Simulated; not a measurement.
# Reading a saddle point

A first-order saddle point of BNH3ClO, closed shell, PBE0-D4/def2-TZVP, with one imaginary mode of 925i cm⁻¹:

```json
{"atom": "B1", "x (Å)": "-0.2792", "y (Å)": "0.2581", "z (Å)": "-0.3546"}
{"atom": "O2", "x (Å)": "0.5484", "y (Å)": "0.5627", "z (Å)": "0.9329"}
{"atom": "N3", "x (Å)": "-0.4948", "y (Å)": "-1.0439", "z (Å)": "-0.1722"}
{"atom": "H4", "x (Å)": "0.3729", "y (Å)": "-0.5158", "z (Å)": "0.9731"}
{"atom": "Cl5", "x (Å)": "-0.5655", "y (Å)": "1.6047", "z (Å)": "-1.4351"}
{"atom": "H6", "x (Å)": "1.4703", "y (Å)": "0.8053", "z (Å)": "0.7797"}
{"atom": "H7", "x (Å)": "-1.0521", "y (Å)": "-1.6713", "z (Å)": "-0.7238"}
```

Computed with an electronic-structure code (basis: def2-TZVPP and def2-QZVPP); correlated methods freeze the cores. Extrapolation: Hartree–Fock as exp(−7.88 √X), correlation as X^−2.97.

(1) Which contacts change along the imaginary mode, and what lies on either side? (A judgement: the text doesn't fix the answer.)

(2) Which side is lower, and how far does the saddle lie above each? (An estimate is asked for; the value comes from the calculation.)

The T1 diagnostic stays at or below 0.014.

## Answers

(1) The calculation gives: The step is BNH₃ClO ([NH2][B]([OH])[Cl]) → BNHCl ([NH][B][Cl]) + H₂O (still joined by a long B–O bond), with the molecules in contact on both sides. Shortening one way: O2–H4; lengthening the same way: B1–O2, N3–H4.
```
 pair  one side (Å)  saddle (Å)  other side (Å)
O2–H4          2.64        1.09            0.98
B1–O2          1.36        1.56            1.61
N3–H4          1.00        1.53            2.11
```

(2) By the calculation: The side with B1–O2, N3–H4 short is lower by 279.3 kJ/mol; the saddle lies 296.3 kJ/mol above it and 17.1 kJ/mol above the other (CCSD(T) at an estimated basis limit (MP2 extrapolated from triple and quadruple zeta, plus CCSD(T) − MP2 in triple zeta); electronic energies).

Labels in which every atom is bracketed show which atoms are joined, not bond orders.

For scale, one of the runs: CCSD(T)/def2-TZVPP, 177 basis functions, launched by `dft run in.yaml --threads 2 --pin off --events-out ev --progress --plain --max-ram 4352MiB`. Time: 44 s of wall clock on 2 CPU threads of an Arm Neoverse V1; the host was shared. Peak host memory: 1.7 GiB.
